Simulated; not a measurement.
The dubnium ion Db3+, 102 electrons, occupied as [Rn] 5f14 6d0.5 7p1.5 (fractional occupations, a model configuration). Calculated with a radial shooting solver on a logarithmic mesh with Libxc functionals: Dirac Kohn-Sham, PBEsol, spin-unpolarised, spherical densities, finite nucleus; open shells are shared between the two j in proportion to 2j + 1; Fermi nuclear charge, rms radius 5.96 fm (estimated from 0.836 A^(1/3) + 0.57 fm).

Normalised radial functions P(r) = r R(r) (large component), r in bohr:

r           6d3/2    7p1/2    7p3/2
0.001242   0.0001   0.0122   0.0013
0.00171    0.0002   0.0159   0.0023
0.002336   0.0003   0.0206   0.0040
0.003217   0.0007   0.0272   0.0069
0.004431   0.0014   0.0359   0.0116
0.006053   0.0027   0.0467   0.0189
0.008336   0.0057   0.0601   0.0299
0.01148    0.0116   0.0741   0.0451
0.01581    0.0232   0.0843   0.0628
0.0216     0.0438   0.0824   0.0773
0.02974    0.0787   0.0569   0.0779
0.04096    0.1274   0.0000   0.0489
0.05596    0.1741  -0.0729  -0.0140
0.07706    0.1815  -0.1164  -0.0878
0.1061     0.0936  -0.0624  -0.1017
0.145     -0.0887   0.0776  -0.0053
0.1996    -0.2468   0.1593   0.1303
0.2749    -0.1656   0.0197   0.1078
0.3756     0.1545  -0.1981  -0.0998
0.5173     0.3835  -0.1516  -0.2105
0.7123     0.1695   0.1837   0.0108
0.9732    -0.3361   0.3592   0.3046
1.34      -0.7446   0.0991   0.2853
1.846     -0.7928  -0.3957  -0.1125
2.521     -0.5523  -0.6838  -0.5394
3.472     -0.2498  -0.5774  -0.6403
4.782     -0.0630  -0.2523  -0.3679
6.533     -0.0077  -0.0543  -0.1051
8.996     -0.0003  -0.0043  -0.0116

6d3/2: eigenvalue -32.435 eV, 3 radial nodes at r = 0.126, 0.328, 0.797 bohr, <r> = 1.93 bohr, 90 % of the charge inside 2.86 bohr. 7p1/2: eigenvalue -24.620 eV, 5 radial nodes at r = 0.0410, 0.123, 0.282, 0.605, 1.43 bohr, <r> = 2.95 bohr, 90 % of the charge inside 4.18 bohr. 7p3/2: eigenvalue -20.890 eV, 5 radial nodes at r = 0.0527, 0.147, 0.328, 0.705, 1.71 bohr, <r> = 3.40 bohr, 90 % of the charge inside 4.77 bohr.

Run time: the calculation behind this needed 0.23 s on one thread (processor not recorded).
